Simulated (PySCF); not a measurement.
Someone meant to run CAMB3LYP/aug-cc-pVDZ (PySCF) on hydrogen isocyanide (CHN), singlet, geometry from GFN2-xTB.

Here is a job for PySCF.
```python
from pyscf import gto, scf, dft

mol = gto.Mole()
mol.atom = '''
    C    -0.000000   -0.000000   -0.733210
    N     0.000000    0.000000    0.425228
    H     0.000000    0.000000    1.422665
'''
mol.basis = 'aug-cc-pvdz'
mol.charge = 0
mol.spin = 0
mol.verbose = 4
mol.build()

mf = dft.RKS(mol)
mf.xc = 'camb3lyp'
mf.omega = 0
mf.kernel()
```

Output, abridged:

```
PySCF version 2.14.0

[INPUT] verbose = 4
[INPUT] num. atoms = 3
[INPUT] num. electrons = 14
[INPUT] charge = 0
[INPUT] spin (= nelec alpha-beta = 2S) = 0
[INPUT] symmetry False subgroup None
[INPUT] Mole.unit = angstrom
[INPUT] Symbol           X                Y                Z      unit          X                Y                Z       unit  Magmom
[INPUT]  1 C      0.000000000000   0.000000000000  -0.733210000000 AA    0.000000000000   0.000000000000  -1.385566091792 Bohr   0.0
[INPUT]  2 N      0.000000000000   0.000000000000   0.425228000000 AA    0.000000000000   0.000000000000   0.803564460497 Bohr   0.0
[INPUT]  3 H      0.000000000000   0.000000000000   1.422665000000 AA    0.000000000000   0.000000000000   2.688447217004 Bohr   0.0

nuclear repulsion = 24.3722071487683
number of shells = 21
number of NR pGTOs = 81
number of NR cGTOs = 55
basis = aug-cc-pvdz
ecp = {}

******** <class 'pyscf.dft.rks.RKS'> ********
method = RKS
initial guess = minao
damping factor = 0
level_shift factor = 0
DIIS = <class 'pyscf.scf.diis.CDIIS'>
diis_start_cycle = 1
diis_space = 8
diis_damp = 0
SCF conv_tol = 1e-09
SCF conv_tol_grad = None
SCF max_cycles = 50
direct_scf = True
direct_scf_tol = 1e-13
XC library pyscf.dft.libxc version 7.1.2
    S. Lehtola, C. Steigemann, M. J. T. Oliveira, and M. A. L. Marques,  SoftwareX 7, 1–5 (2018)
XC functionals = camb3lyp
    T. Yanai, D. P. Tew, and N. C. Handy,  Chem. Phys. Lett. 393, 51 (2004)
radial grids:
    Treutler-Ahlrichs [JCP 102, 346 (1995); DOI:10.1063/1.469408] (M4) radial grids

becke partition: Becke, JCP 88, 2547 (1988); DOI:10.1063/1.454033
pruning grids: <function nwchem_prune>
grids dens level: 3
symmetrized grids: False
atomic radii adjust function: <function treutler_atomic_radii_adjust>
small_rho_cutoff = 0
Set gradient conv threshold to 3.16228e-05
Initial guess from minao.
tot grids = 37832
init E= -97.9643730199382
  HOMO = -0.522599112778077  LUMO = -0.130958541263409  gap/eV = 10.65708
cycle= 1 E= -97.8370333790988  delta_E= 0.127  |g|= 0.397  |ddm|= 2.28
  HOMO = -0.501754221456242  LUMO = 0.0107767955610587  gap/eV = 13.94668
cycle= 2 E= -97.8472850968761  delta_E= -0.0103  |g|= 0.331  |ddm|= 0.486
  HOMO = -0.519605586271483  LUMO = 0.00249069154344017  gap/eV = 14.20696
cycle= 3 E= -97.8697745518189  delta_E= -0.0225  |g|= 0.0682  |ddm|= 0.232
  HOMO = -0.540297440079085  LUMO = 0.00679250325769232  gap/eV = 14.88708
cycle= 4 E= -97.8708764826264  delta_E= -0.0011  |g|= 0.00954  |ddm|= 0.0749
  HOMO = -0.536724080772127  LUMO = 0.00687108524423063  gap/eV = 14.79198
cycle= 5 E= -97.8709117855655  delta_E= -3.53e-05  |g|= 0.00123  |ddm|= 0.0154
  HOMO = -0.536929221716768  LUMO = 0.00678369357635145  gap/eV = 14.79518
cycle= 6 E= -97.8709126097161  delta_E= -8.24e-07  |g|= 0.000359  |ddm|= 0.00426
  HOMO = -0.536960018959412  LUMO = 0.0067965364534377  gap/eV = 14.79637
cycle= 7 E= -97.8709126429489  delta_E= -3.32e-08  |g|= 4.87e-05  |ddm|= 0.000556
  HOMO = -0.536973497192911  LUMO = 0.00679890780415615  gap/eV = 14.79680
cycle= 8 E= -97.8709126435159  delta_E= -5.67e-10  |g|= 2.81e-06  |ddm|= 6.85e-05
  HOMO = -0.536972877005574  LUMO = 0.00679905680031112  gap/eV = 14.79679
Extra cycle  E= -97.8709126435181  delta_E= -2.27e-12  |g|= 1.16e-06  |ddm|= 4.48e-06
converged SCF energy = -97.8709126435181
```

Problem. What went wrong, and how is it mended?

Solution. mf.omega = 0 was set on a range-separated functional. The run ends without an error, but with the wrong result: -97.87091 Eh against -93.36783 Eh for the correct input (-4.50 Eh). Mend: drop the line.
```diff
 mf.xc = 'camb3lyp'
-mf.omega = 0
 mf.kernel()
```
